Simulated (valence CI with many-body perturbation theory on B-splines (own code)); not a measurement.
# E1 transitions of No21+

Computed by configuration interaction combined with many-body perturbation theory (CI+MBPT): three valence electrons over a frozen Dirac-Fock core [Xe] 4f14 5d10, radial functions for each j: 7 s, 7 p, 7 d, 7 f, 4 g, 2 h, with the one-electron correlation potential Σ1, the two-electron term Σ2, the three-electron term Σ3, Breit, model QED; selected CI, second order for the rest, scaled by the run's own slope (own B-spline code, finite nucleus).

No measured spectrum was set against this ion. As an estimate, terms of the open shell hold to a few per cent of their energy, and close levels can change places; configurations with another count of f electrons can be misplaced by thousands of cm⁻¹. Excitations out of the core, of the other parity, are not computed and may begin above about 123 eV (a cautious bound); beyond it only levels of the ground parity were kept, without lifetimes.

Lines 1 to 50 of 494 in falling wavelength, among levels below 122.66 eV, chosen from the strongest by gf and those to the six lowest levels. Wavelengths and rates use the calculated energies, so an error of 3000 cm⁻¹ moves a line at 414.5 Å by 1.2 % and its rate by three times that or more. Electric multipoles are in the length gauge, E1 and E2 with the static RPA response of the core. Weak lines are less certain than strong ones. Lines between different terms over intervals too small for the method are left out, as are lines whose strength nearly cancels. The highest levels of a list are the least certain.

Levels are named by their leading jj configuration (3d3/2^4 stands for four electrons in 3d with j = 3/2), which in mixed levels can hold well under half, so a name can repeat and another be missing. Letters in brackets count levels of one name in rising energy.

| λ vac (Å) | Upper | Lower | A (s⁻¹) | S (a.u.) with core polarisation | S without |
| --- | --- | --- | --- | --- | --- |
| 414.5 | (5f5/2 5f7/2^2) J=7/2 [c] | (5f5/2^2 6s) J=9/2 | 3.54e+07 | 9.96e-03 | 1.47e-02 |
| 410.3 | (5f5/2 6s 6p1/2) J=7/2 | (5f7/2 6s^2) J=7/2 | 4.84e+07 | 1.32e-02 | 1.96e-02 |
| 398.0 | (5f5/2 6s 6p1/2) J=5/2 [b] | (5f7/2 6s^2) J=7/2 | 6.13e+07 | 1.15e-02 | 1.71e-02 |
| 388.5 | (5f5/2 6s 6p1/2) J=5/2 [a] | (5f5/2 6s^2) J=5/2 | 4.00e+08 | 6.95e-02 | 1.03e-01 |
| 381.7 | (5f7/2 6s 6p1/2) J=7/2 [a] | (5f7/2 6s^2) J=7/2 | 3.92e+08 | 8.61e-02 | 1.28e-01 |
| 377.4 | (5f7/2 6p1/2 6p3/2) J=9/2 [a] | (5f7/2 6s 6p3/2) J=9/2 [b] | 1.16e+09 | 3.09e-01 | 4.64e-01 |
| 371.9 | (5f5/2 6p1/2 6p3/2) J=7/2 [a] | (5f5/2 6s 6p3/2) J=5/2 [b] | 1.09e+09 | 2.21e-01 | 3.37e-01 |
| 369.6 | (5f5/2 6p1/2 6p3/2) J=9/2 | (5f5/2 6s 6p3/2) J=7/2 [b] | 2.47e+09 | 6.15e-01 | 9.42e-01 |
| 368.1 | (5f7/2 6p1/2 6p3/2) J=5/2 [a] | (5f7/2 6s 6p3/2) J=7/2 [b] | 9.13e+08 | 1.35e-01 | 2.05e-01 |
| 366.5 | (5f7/2 6p1/2 6p3/2) J=9/2 [b] | (5f7/2 6s 6p3/2) J=9/2 [b] | 5.97e+08 | 1.45e-01 | 2.26e-01 |
| 363.6 | (5f5/2 5f7/2^2) J=5/2 [c] | (5f5/2^2 6s) J=5/2 | 4.26e+07 | 6.06e-03 | 8.92e-03 |
| 362.8 | (5f5/2 6p1/2 6p3/2) J=7/2 [b] | (5f5/2 6s 6p3/2) J=7/2 [b] | 1.49e+09 | 2.82e-01 | 4.28e-01 |
| 362.7 | (5f7/2 6p1/2 6p3/2) J=11/2 | (5f7/2 6s 6p3/2) J=9/2 [b] | 2.84e+09 | 8.01e-01 | 1.22e+00 |
| 362.5 | (5f5/2 6s 6p1/2) J=7/2 | (5f5/2 6s^2) J=5/2 | 3.86e+09 | 7.26e-01 | 1.08e+00 |
| 362.3 | (5f5/2 5f7/2 6p1/2) J=9/2 [a] | (5f5/2 5f7/2 6s) J=7/2 [b] | 1.22e+09 | 2.87e-01 | 4.23e-01 |
| 360.2 | (5f7/2 6p1/2 6p3/2) J=7/2 [b] | (5f7/2 6s 6p3/2) J=7/2 [b] | 1.59e+09 | 2.93e-01 | 4.52e-01 |
| 359.5 | (5f5/2 6p1/2 6p3/2) J=3/2 [b] | (5f5/2 6s 6p3/2) J=3/2 [b] | 1.58e+09 | 1.45e-01 | 2.23e-01 |
| 359.0 | (5f5/2^2 6p1/2) J=9/2 | (5f5/2^2 6s) J=9/2 | 3.54e+09 | 8.08e-01 | 1.19e+00 |
| 358.4 | (5f5/2 5f7/2 6p1/2) J=11/2 [a] | (5f5/2 5f7/2 6s) J=9/2 [b] | 2.13e+09 | 5.81e-01 | 8.53e-01 |
| 357.9 | (5f7/2 6p1/2 6p3/2) J=9/2 [b] | (5f7/2 6s 6p3/2) J=7/2 [b] | 2.36e+09 | 5.33e-01 | 8.13e-01 |
| 356.8 | (5f7/2 6p1/2 6p3/2) J=3/2 | (5f7/2 6s 6p3/2) J=5/2 [b] | 3.23e+09 | 2.90e-01 | 4.44e-01 |
| 356.7 | (5f7/2 6s 6p1/2) J=9/2 | (5f7/2 6s^2) J=7/2 | 4.05e+09 | 9.07e-01 | 1.35e+00 |
| 356.5 | (6s 6p1/2 6p3/2) J=5/2 | (6s^2 6p3/2) J=3/2 | 3.20e+09 | 4.29e-01 | 6.59e-01 |
| 356.3 | (5f5/2 5f7/2^2) J=5/2 [c] | (5f5/2^2 6s) J=3/2 | 6.71e+07 | 8.98e-03 | 1.32e-02 |
| 356.2 | (5f5/2 5f7/2 6p1/2) J=7/2 [a] | (5f5/2 5f7/2 6s) J=5/2 [a] | 2.09e+09 | 3.72e-01 | 5.47e-01 |
| 355.3 | (5f7/2 6p1/2 6p3/2) J=5/2 [b] | (5f7/2 6s 6p3/2) J=5/2 [b] | 2.55e+09 | 3.39e-01 | 5.17e-01 |
| 355.1 | (5f5/2 6s 6p1/2) J=3/2 | (5f5/2 6s^2) J=5/2 | 3.90e+09 | 3.45e-01 | 5.13e-01 |
| 354.0 | (5f5/2 5f7/2 6p1/2) J=13/2 | (5f5/2 5f7/2 6s) J=11/2 [b] | 4.80e+09 | 1.47e+00 | 2.16e+00 |
| 353.8 | (5f5/2 5f7/2 6p1/2) J=7/2 [a] | (5f5/2 5f7/2 6s) J=9/2 [b] | 1.74e+09 | 3.04e-01 | 4.50e-01 |
| 353.6 | (5f7/2^2 6p1/2) J=7/2 | (5f7/2^2 6s) J=7/2 | 2.18e+09 | 3.81e-01 | 5.61e-01 |
| 353.5 | (5f5/2 5f7/2 6p1/2) J=5/2 [a] | (5f5/2 5f7/2 6s) J=7/2 [b] | 1.89e+09 | 2.47e-01 | 3.65e-01 |
| 353.0 | (5f5/2 6s 6p1/2) J=5/2 [b] | (5f5/2 6s^2) J=5/2 | 4.41e+09 | 5.74e-01 | 8.55e-01 |
| 352.9 | (5f5/2 5f7/2 6p1/2) J=1/2 | (5f5/2 5f7/2 6s) J=3/2 [b] | 4.95e+09 | 2.15e-01 | 3.17e-01 |
| 352.7 | (5f5/2 6p1/2 6p3/2) J=5/2 [b] | (5f5/2 6s 6p3/2) J=5/2 [b] | 1.81e+09 | 2.35e-01 | 3.59e-01 |
| 352.5 | (5f5/2^2 6p1/2) J=5/2 | (5f5/2^2 6s) J=5/2 | 3.88e+09 | 5.04e-01 | 7.42e-01 |
| 352.1 | (5f7/2^2 6p1/2) J=3/2 | (5f7/2^2 6s) J=3/2 | 1.38e+09 | 1.19e-01 | 1.75e-01 |
| 351.6 | (5f5/2 5f7/2 6p1/2) J=5/2 [a] | (5f5/2 5f7/2 6s) J=5/2 [a] | 2.27e+09 | 2.92e-01 | 4.30e-01 |
| 350.9 | (5f7/2 6s 6p1/2) J=5/2 | (5f7/2 6s^2) J=7/2 | 4.21e+09 | 5.39e-01 | 8.02e-01 |
| 350.2 | (5f7/2^3) J=7/2 | (5f5/2^2 6s) J=9/2 | 2.56e+08 | 4.34e-02 | 6.40e-02 |
| 349.9 | (5f5/2^2 6p1/2) J=9/2 | (5f5/2^2 6s) J=7/2 | 5.68e+09 | 1.20e+00 | 1.77e+00 |
| 349.8 | (5f7/2^2 6p1/2) J=11/2 | (5f7/2^2 6s) J=11/2 | 3.02e+09 | 7.66e-01 | 1.13e+00 |
| 349.7 | (5f5/2 5f7/2 6p1/2) J=11/2 [b] | (5f5/2 5f7/2 6s) J=11/2 [b] | 2.89e+09 | 7.31e-01 | 1.08e+00 |
| 349.7 | (5f5/2 5f7/2 6p1/2) J=5/2 [b] | (5f5/2 5f7/2 6s) J=3/2 [b] | 1.57e+09 | 1.99e-01 | 2.92e-01 |
| 349.4 | (5f5/2 5f7/2 6p1/2) J=3/2 [a] | (5f5/2 5f7/2 6s) J=5/2 [b] | 5.95e+09 | 5.01e-01 | 7.39e-01 |
| 349.0 | (5f5/2 5f7/2 6p1/2) J=3/2 [a] | (5f5/2 5f7/2 6s) J=3/2 [a] | 2.27e+09 | 1.90e-01 | 2.80e-01 |
| 348.6 | (5f7/2^2 6p1/2) J=5/2 | (5f7/2^2 6s) J=3/2 | 4.94e+09 | 6.19e-01 | 9.12e-01 |
| 348.5 | (5f7/2 6s 6p1/2) J=7/2 [b] | (5f7/2 6s^2) J=7/2 | 4.89e+09 | 8.17e-01 | 1.22e+00 |
| 348.5 | (5f5/2 5f7/2 6p1/2) J=3/2 [b] | (5f5/2 5f7/2 6s) J=1/2 | 2.81e+09 | 2.35e-01 | 3.46e-01 |
| 348.0 | (5f5/2 5f7/2 6p1/2) J=11/2 [a] | (5f5/2 5f7/2 6s) J=9/2 [a] | 2.51e+09 | 6.27e-01 | 9.21e-01 |
| 347.6 | (5f5/2 5f7/2 6p1/2) J=9/2 [a] | (5f5/2 5f7/2 6s) J=9/2 [a] | 3.35e+09 | 6.94e-01 | 1.02e+00 |

Cost: the run behind this needed 2.7 min of wall time on one thread of Intel Xeon at 2.3 GHz. The host was shared with other jobs.
